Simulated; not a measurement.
Reactions of `B[Se]C=O`.

Isolated molecules relaxed with PBE0-D4/def2-TZVP; ΔE leaves out vibrations. CCSD(T)/CBS adds triple-zeta CCSD(T) − MP2 to the extrapolated MP2 energy (def2 sets, frozen cores). This one scheme is used for every species. Functionals use def2-TZVPP. B3LYP here is the variant with VWN-RPA as its local correlation; programs differ in this. For Ge, Se outer-core shells are correlated without core-valence functions, which leaves a few kJ/mol of doubt a bond. Scalar relativity is left out up to krypton. One conformer a species, not always the lowest.

```csv
reaction,B3LYP-D4 (eV),CCSD(T)/CBS(def2) (eV)
`B[Se]C=O` + `[CH3][AlH][SH]` → `B[Se][CH2][AlH][SH]` + `C=O`,0.39,0.25
`B[Se]C=O` + `O=C(S)N[SiH3]` → `O=C[Se]C(=O)S` + `BN[SiH3]`,-0.05,0.04
`B[Se]C=O` + `C[SiH2]O` → `BO[SiH2]C` + `O=C[SeH]`,-0.59,-0.47
`B[Se]C=O` + `C[SiH2]O[SiH2]N` → `C[SiH2][Se]C=O` + `BO[SiH2]N`,-0.02,0.02
`B[Se]C=O` + `C[SiH2][GeH3]` → `B[Se][SiH2]C` + `O=[CH][GeH3]`,-0.14,-0.23
`B[Se]C=O` + `CCO` → `B[Se]C(C)O` + `C=O`,0.32,0.23
`B[Se]C=O` + H₂ → `O=C[SeH]` + BH₃,0.78,0.85
```

Largest T1 diagnostic: 0.017, for `O=C[Se]C(=O)S`.

Wall times of runs on species here (2 to 14 atoms): PBE0-D4/def2-TZVPP single point (20 runs), 0.05 to 6 s each; PBE0-D4/def2-TZVP vibrational analysis (14 runs), 0.15 s to 3.6 min each. They ran on 2 to 4 threads of various AMD EPYC, Arm Neoverse and Intel Xeon processors (where recorded). Some hosts were shared, so the times are rough. The program was a development build.
